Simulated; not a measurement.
The numbers below are computed, except where a source is named.
Neutral flerovium, 114 electrons, occupied as [Rn] 5f14 6d9 7s2 7p2 7d1 (a chosen configuration; the ground configuration is not known). Code: a radial shooting solver on a logarithmic mesh with Libxc functionals. Model: Dirac Kohn-Sham, PBE, spin-unpolarised, spherical densities, finite nucleus; open shells fill j = l - 1/2 first; Fermi nuclear charge, rms radius 6.1 fm (estimated from 0.836 A^(1/3) + 0.57 fm).

Unscreened Slater integrals over Kohn-Sham orbitals (eV). Large and small components are both included. Empty in this configuration: 7p3/2.

integral,value
"F0(7d3/2,7d3/2)",2.5896
"F2(7d3/2,7d3/2)",1.3270
"F0(7d3/2,7p1/2)",3.3909
"G1(7d3/2,7p1/2)",0.24095
"F0(7d3/2,7s1/2)",3.4073
"G2(7d3/2,7s1/2)",0.079159
"F0(7d3/2,6d5/2)",3.4255
"F2(7d3/2,6d5/2)",0.28572
"G2(7d3/2,6d5/2)",0.038184
"G4(7d3/2,6d5/2)",0.031609
"F0(7d3/2,7p3/2)",3.3359
"F2(7d3/2,7p3/2)",0.91730
"G1(7d3/2,7p3/2)",0.69525
"G3(7d3/2,7p3/2)",0.41457
"F0(7p1/2,7p1/2)",9.6913
"F0(7p1/2,7s1/2)",10.489
"G1(7p1/2,7s1/2)",6.9903
"F0(7p1/2,6d5/2)",11.402
"G3(7p1/2,6d5/2)",2.6292
"F0(7p1/2,7p3/2)",8.0151
"G2(7p1/2,7p3/2)",3.5082
"F0(7s1/2,7s1/2)",11.576
"F0(7s1/2,6d5/2)",12.975
"G2(7s1/2,6d5/2)",4.6472
"F0(7s1/2,7p3/2)",8.3953
"G1(7s1/2,7p3/2)",3.4174
"F0(6d5/2,6d5/2)",15.667
"F2(6d5/2,6d5/2)",8.3661
"F4(6d5/2,6d5/2)",5.6322
"F0(6d5/2,7p3/2)",8.7727
"F2(6d5/2,7p3/2)",2.7927
"G1(6d5/2,7p3/2)",1.1486
"G3(6d5/2,7p3/2)",0.93364
"F0(7p3/2,7p3/2)",7.0629
"F2(7p3/2,7p3/2)",3.7864

Timing: the run behind this needed 0.19 s of wall time on one thread (processor not recorded).
